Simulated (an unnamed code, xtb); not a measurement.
**Two structures of CFSi2+**

Structure a: the triplet with the links of `F[Si+]=C=[Si]`. Structure b: a singlet given by its coordinates. Both are isolated ions in the gas phase, relaxed with PBE0-D4/def2-TZVP.

a (Å):

```xyz
4

C    -1.9493   -2.3777   -1.9647
F    -1.8005   -4.8854   -3.2604
Si   -1.0051   -3.7244   -2.5896
Si   -2.8540   -1.0331   -1.3378
```

b (Å):

```xyz
4

C    -0.0129   -0.8228   -0.8060
F     0.0056    0.3351    2.1433
Si   -0.0012   -0.0704    0.6585
Si    0.0056    0.4460   -2.0064
```

Close contacts (Å): C1–Si3 1.65, C1–Si4 1.75, F2–Si3 1.54, Si3–Si4 2.71.

Question: Estimate which is lower in electronic energy at CCSD(T)/def2-TZVPP, and by roughly how much.

Answer: The CCSD(T)/def2-TZVPP calculation puts structure b lower, by 21.5 kcal/mol.

Level by level:

| level | geometry | E(b) − E(a) (kcal/mol) | departure from the last row (kcal/mol) | job, with rough time for the two |
| --- | --- | --- | --- | --- |
| PBE0-D4/def2-TZVP | PBE0-D4/def2-TZVP | −14.0 | +7.5 | optimisation, 1.9 min |
| HF/def2-TZVPP | PBE0-D4/def2-TZVP | +12.4 | +34.0 | part of the CCSD(T) run |
| MP2/def2-TZVPP | PBE0-D4/def2-TZVP | −27.6 | −6.1 | part of the CCSD(T) run |
| CCSD(T)/def2-TZVPP | PBE0-D4/def2-TZVP | −21.5 |  | single point, 97 s |

HF/def2-TZVPP puts the two in the other order. The largest departure from CCSD(T)/def2-TZVPP is that of HF/def2-TZVPP, 34.0 kcal/mol. Levels run at GFN2-xTB geometries aren't shown.

With harmonic frequencies from PBE0-D4/def2-TZVP (ideal gas, rigid rotor, one conformer each, 298.15 K, 1 atm): the zero-point term adds +0.6 kcal/mol; ΔH is −21.1 and ΔG −19.8 kcal/mol.

Open shells are spin-unrestricted. The correlated steps freeze 12 core orbitals. ΔG holds the spin degeneracy. Run with the unnamed code; the last row on 2 threads of Arm Neoverse V1 on a shared host.

Hardware: 13 timed runs behind this (inputs of 4 atoms), on 2 threads of Arm Neoverse V1. The machines were shared, and the unnamed code was a development build.
